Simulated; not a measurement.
Problem. Charge is removed step by step from the 6d5/2 level of Ds, starting from [Rn] 5f14 6d(3/2: 4, 5/2: 5) 7s1. Calculated with a radial shooting solver on a logarithmic mesh with Libxc functionals: Dirac Kohn-Sham, PBE, spin-unpolarised, spherical densities, point nucleus. At the starting occupation the eigenvalue is -4.788 eV. Estimate the energy to remove one whole electron from this level, the eigenvalue at the end, and how far E(n) bends from a straight line.

Solution. Delta-SCF 9.249 eV; final eigenvalue -13.956 eV; the deviation from the straight line is -1.148 eV at 0.5 electron removed, the largest on the grid computed. Slater's transition state (half an electron removed) gives 9.188 eV. Integrating minus the eigenvalue over the occupation (Janak's theorem) gives 9.249 eV. The mean slope of the eigenvalue, de/dn, is 9.17 eV per electron.

Cost: 5 timed runs behind this needed 0.2 to 0.21 s of wall time each (median 0.21 s), on one thread (processor not recorded).
